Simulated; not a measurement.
Reactions of CH$_{6}$BFSi (`FBC[SiH3]`).

Computed with an electronic-structure code on PBE0-D4/def2-TZVP structures; ΔE is electronic, products minus reactants. CCSD(T)/CBS adds triple-zeta CCSD(T) − MP2 to the extrapolated MP2 energy (def2 sets, frozen cores). This one scheme is used for every species. DFT in def2-TZVPP. Triplets are unrestricted, without spin–orbit coupling. def2 core potentials past Kr. For In, Sb outer-core shells are correlated without core-valence functions, which leaves a few kJ/mol of doubt a bond. Each species was taken in one conformer, which may not be the lowest.

```csv
reaction,ωB97X-V (kcal/mol),CCSD(T)/CBS(def2) (kcal/mol)
`FBC[SiH3]` + `BO` → `BOBF` + `C[SiH3]`,-23.9,-24.1
`FBC[SiH3]` + `N[Si](N)(O)O` → `N[Si](N)(O)O[SiH3]` + `CBF`,-23.5,-23.5
`FBC[SiH3]` + `[CH3][InH][Cl]` → `[CH3][In]([SiH3])[Cl]` + `CBF`,-6.1,-6.9
`FBC[SiH3]` + `[CH3][AlH][OH]` → `[CH3][AlH][O]C[SiH3]` + `BF`,32.5,34.3
`FBC[SiH3]` + CH₃OH → `COCBF` + SiH₄,22.8,25.2
`FBC[SiH3]` + `C=N[SiH2]Cl` → `C=NBC[SiH3]` + `F[SiH2]Cl`,-10.2,-11.2
`FBC[SiH3]` → `FB[SiH3]` + `[CH2]` (triplet),127.9,126.1
`FBC[SiH3]` + `C[Si](C)(C)O` → `C[Si](C)(C)OBF` + `C[SiH3]`,-32.9,-32.7
`FBC[SiH3]` + `[NH2][SbH2]` → `[SiH3][NH][SbH2]` + `CBF`,-11.6,-12.1
`FBC[SiH3]` → `BC[SiH2]F`,3.9,2.8
```

Largest T1 diagnostic: 0.014, for `FB[SiH3]`.

Wall times of runs on species here: PBE0-D4/def2-TZVP vibrational analysis (21 runs), 1.9 s to 2.7 min each. They ran on 2 to 4 threads of various AMD EPYC, Arm Neoverse and Intel Xeon processors (where recorded), plus one NVIDIA H100 GPU for one of the runs. Some shared hosts and GPUs; development build.
